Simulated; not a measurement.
Born–Oppenheimer molecular dynamics of AlFH5OSi (9 atoms, charge 1, multiplicity 1). It starts at the highest image of a converged band. Of that band: Neighbouring images differ by up to 1.2 eV, so the band resolves the path poorly. A vibrational analysis at the climbing image gives one clearly imaginary mode, 1304i cm⁻¹, and a faint second one (22i cm⁻¹) that may be numerical noise or a soft torsion: probably a first-order saddle point.

Level of theory: UKS BLYP-D4/6-31G.

```
ensemble                      : NVE (velocity Verlet)
time step                     : 0.5 fs
steps asked                   : 179
starting velocities drawn for : 300 K
seed                          : 11114
```

Frames 5 fs apart, positions in Å.

Velocities at 5.0 fs (Å/ps):

```
F 2.32 -2.87 -3.81
Al -0.44 0.22 4.55
O -0.85 -0.31 0.80
Si 0.94 2.08 -2.60
H 1.08 -10.37 5.80
H -16.17 17.98 12.79
H -4.31 -6.08 -1.83
H -22.55 4.67 4.07
H -2.46 -11.10 -11.06
```

```xyz
9
Properties=species:S:1:pos:R:3 time_fs=5.0 energy_less_start_eV=0.105 T=184
F -1.475 2.314 -1.060
Al -0.380 0.874 -0.889
O 0.076 -0.220 0.243
Si 0.664 -1.431 1.398
H -0.290 1.396 -2.474
H -1.032 2.243 -2.103
H 2.138 -1.088 1.694
H 0.360 -2.765 0.730
H -0.312 -1.358 2.595
9
Properties=species:S:1:pos:R:3 time_fs=10.0 energy_less_start_eV=-0.035 T=339
F -1.470 2.307 -1.076
Al -0.379 0.872 -0.870
O 0.073 -0.222 0.250
Si 0.666 -1.424 1.387
H -0.214 1.282 -2.474
H -1.156 2.372 -2.045
H 2.074 -1.130 1.671
H 0.298 -2.721 0.740
H -0.273 -1.382 2.524
9
Properties=species:S:1:pos:R:3 time_fs=15.0 energy_less_start_eV=-0.483 T=833
F -1.480 2.317 -1.085
Al -0.370 0.864 -0.863
O 0.073 -0.226 0.265
Si 0.661 -1.422 1.378
H -0.028 1.039 -2.437
H -1.374 2.620 -2.045
H 2.102 -1.158 1.653
H 0.332 -2.707 0.695
H -0.234 -1.331 2.567
9
Properties=species:S:1:pos:R:3 time_fs=20.0 energy_less_start_eV=-0.656 T=1025
F -1.500 2.344 -1.099
Al -0.352 0.850 -0.871
O 0.074 -0.227 0.288
Si 0.653 -1.427 1.373
H 0.185 0.754 -2.338
H -1.670 2.893 -1.911
H 2.160 -1.173 1.627
H 0.424 -2.734 0.623
H -0.179 -1.251 2.671
9
Properties=species:S:1:pos:R:3 time_fs=25.0 energy_less_start_eV=-0.595 T=958
F -1.527 2.380 -1.115
Al -0.328 0.833 -0.892
O 0.069 -0.221 0.317
Si 0.649 -1.439 1.379
H 0.378 0.528 -2.283
H -1.970 3.108 -1.635
H 2.098 -1.194 1.574
H 0.519 -2.724 0.609
H -0.049 -1.219 2.670
9
Properties=species:S:1:pos:R:3 time_fs=30.0 energy_less_start_eV=-0.538 T=895
F -1.558 2.421 -1.133
Al -0.299 0.815 -0.924
O 0.056 -0.204 0.346
Si 0.649 -1.456 1.390
H 0.492 0.426 -2.267
H -2.178 3.180 -1.272
H 2.106 -1.181 1.525
H 0.544 -2.733 0.642
H 0.023 -1.254 2.711
9
Properties=species:S:1:pos:R:3 time_fs=35.0 energy_less_start_eV=-0.630 T=996
F -1.590 2.462 -1.149
Al -0.266 0.794 -0.963
O 0.032 -0.178 0.375
Si 0.656 -1.474 1.404
H 0.501 0.475 -2.286
H -2.284 3.116 -0.863
H 2.171 -1.142 1.488
H 0.476 -2.802 0.683
H 0.009 -1.347 2.803
9
Properties=species:S:1:pos:R:3 time_fs=40.0 energy_less_start_eV=-0.775 T=1156
F -1.622 2.501 -1.160
Al -0.232 0.771 -1.002
O 0.001 -0.148 0.404
Si 0.669 -1.490 1.425
H 0.454 0.648 -2.413
H -2.250 2.919 -0.511
H 2.116 -1.137 1.456
H 0.360 -2.814 0.751
H 0.013 -1.470 2.767
9
Properties=species:S:1:pos:R:3 time_fs=45.0 energy_less_start_eV=-0.593 T=955
F -1.653 2.533 -1.160
Al -0.197 0.748 -1.040
O -0.035 -0.117 0.431
Si 0.680 -1.505 1.444
H 0.350 0.902 -2.572
H -2.103 2.654 -0.283
H 2.106 -1.150 1.438
H 0.255 -2.770 0.795
H 0.001 -1.553 2.747
9
Properties=species:S:1:pos:R:3 time_fs=50.0 energy_less_start_eV=-0.352 T=689
F -1.679 2.552 -1.145
Al -0.159 0.723 -1.081
O -0.069 -0.088 0.452
Si 0.683 -1.513 1.458
H 0.176 1.161 -2.595
H -1.966 2.473 -0.213
H 2.189 -1.181 1.435
H 0.194 -2.756 0.741
H -0.026 -1.547 2.826
9
Properties=species:S:1:pos:R:3 time_fs=55.0 energy_less_start_eV=-0.236 T=561
F -1.696 2.556 -1.118
Al -0.121 0.699 -1.120
O -0.099 -0.061 0.463
Si 0.679 -1.515 1.470
H 0.005 1.359 -2.526
H -1.941 2.442 -0.176
H 2.159 -1.262 1.443
H 0.209 -2.712 0.654
H 0.029 -1.463 2.822
9
Properties=species:S:1:pos:R:3 time_fs=60.0 energy_less_start_eV=-0.189 T=509
F -1.706 2.545 -1.081
Al -0.086 0.673 -1.148
O -0.121 -0.036 0.461
Si 0.667 -1.510 1.474
H -0.093 1.488 -2.511
H -2.036 2.563 -0.163
H 2.128 -1.346 1.453
H 0.274 -2.639 0.604
H 0.097 -1.346 2.811
```

Of the whole run (90 fs, mean temperature of the second half 766 K): The conserved energy stayed within 0.069 meV per atom of its start (net change 0.039 meV per atom), so the integration is sound. The system heated up, since it started high on the potential surface and ran downhill. A run of 0.089 ps of so small a system gives no equilibrium averages. The orbitals stay closed-shell, which can raise the energy where a bond breaks towards radicals; this wasn't checked here. Limits of this set-up: no polarisation functions, the dipole of an ion depends on the origin.

Time of the run: 8.1 min on 1 thread of Arm Neoverse V2, on a shared host, peak memory 0.12 GiB.
